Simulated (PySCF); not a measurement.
Isomers of C6H15OP, mass 134.086 u with the commonest isotopes. Method: PBE0/pcSseg-1 in PySCF (dipole) on a GFN2-xTB geometry, gas phase. One conformer each, none proved a minimum here; rigid rotors.

Question: Order these by dipole moment, smallest first.
A. `[CH3:1][CH2:2][CH2:3][PH:4](=[O:5])[CH2:6][CH2:7][CH3:8]` with C1–C2–C3–P4 62°, C2–C3–P4–O5 171°, C3–P4–C6–C7 166°, P4–C6–C7–C8 65°
B. `[CH3:1][CH2:2][CH2:3][CH2:4][P@H:5](=[O:6])[CH2:7][CH3:8]` with C1–C2–C3–C4 -179°, C2–C3–C4–P5 -62°, C3–C4–P5–O6 -43°, C4–P5–C7–C8 -176°
C. `[CH3:1][CH2:2][CH2:3][PH:4][CH2:5][CH2:6][CH2:7][OH:8]` with C1–C2–C3–P4 -176°, C2–C3–P4–C5 -77°, C3–P4–C5–C6 -151°, P4–C5–C6–C7 -54°, C5–C6–C7–O8 61°
D. `[CH3:1][CH2:2][P@@H:3](=[O:4])[C:5]([CH3:6])([CH3:7])[CH3:8]` with C1–C2–P3–O4 56°

Answer: C (2.54 D), B (3.66 D), D (3.80 D), A (4.07 D).

Question: Order these by out-of-plane moment Σ m c² = (Ia + Ib − Ic)/2, largest first.
A. `[CH3:1][CH2:2][CH2:3][PH:4][CH2:5][CH2:6][CH2:7][OH:8]` with C1–C2–C3–P4 -176°, C2–C3–P4–C5 -77°, C3–P4–C5–C6 -151°, P4–C5–C6–C7 -54°, C5–C6–C7–O8 61°
B. `[CH3:1][CH2:2][P@@H:3](=[O:4])[C:5]([CH3:6])([CH3:7])[CH3:8]` with C1–C2–P3–O4 56°
C. `[CH3:1][CH2:2][CH2:3][PH:4](=[O:5])[CH2:6][CH2:7][CH3:8]` with C1–C2–C3–P4 62°, C2–C3–P4–O5 171°, C3–P4–C6–C7 166°, P4–C6–C7–C8 65°
D. `[CH3:1][CH2:2][CH2:3][CH2:4][P@H:5](=[O:6])[CH2:7][CH3:8]` with C1–C2–C3–C4 -179°, C2–C3–C4–P5 -62°, C3–C4–P5–O6 -43°, C4–P5–C7–C8 -176°

Answer: B (65.25 u·Å²), C (54.45 u·Å²), D (40.63 u·Å²), A (32.44 u·Å²).

Question: Order these by rotational constant A, largest first.
A. `[CH3:1][CH2:2][P@@H:3](=[O:4])[C:5]([CH3:6])([CH3:7])[CH3:8]` with C1–C2–P3–O4 56°
B. `[CH3:1][CH2:2][CH2:3][PH:4](=[O:5])[CH2:6][CH2:7][CH3:8]` with C1–C2–C3–P4 62°, C2–C3–P4–O5 171°, C3–P4–C6–C7 166°, P4–C6–C7–C8 65°
C. `[CH3:1][CH2:2][CH2:3][CH2:4][P@H:5](=[O:6])[CH2:7][CH3:8]` with C1–C2–C3–C4 -179°, C2–C3–C4–P5 -62°, C3–C4–P5–O6 -43°, C4–P5–C7–C8 -176°

Answer: C (4149 MHz), A (2635 MHz), B (2523 MHz).

```tsv
SMILES	point group	Ia (u·Å²)	Ib (u·Å²)	Ic (u·Å²)	κ	μa (D)	μb (D)	μc (D)
CC[P@@H](=O)C(C)(C)C	C1	191.79	431.23	492.51	-0.82	0.98	3.61	0.64
CCCC[P@H](=O)CC	C1	121.81	679.43	719.98	-0.98	0.26	3.10	1.93
CCCPCCCO	C1	119.85	738.43	793.41	-0.97	1.01	1.82	1.44
CCC[PH](=O)CCC	C1	200.31	507.45	598.87	-0.82	2.05	3.46	0.63
```

Timing: 4 timed runs behind this (PBE0/pcSseg-1 NMR shielding; inputs of 23 atoms) took 42 s to 2.5 min of wall time each, on one thread of AMD EPYC 9R45 or Intel Xeon Platinum 8259CL (where recorded). Some hosts were shared with other jobs.
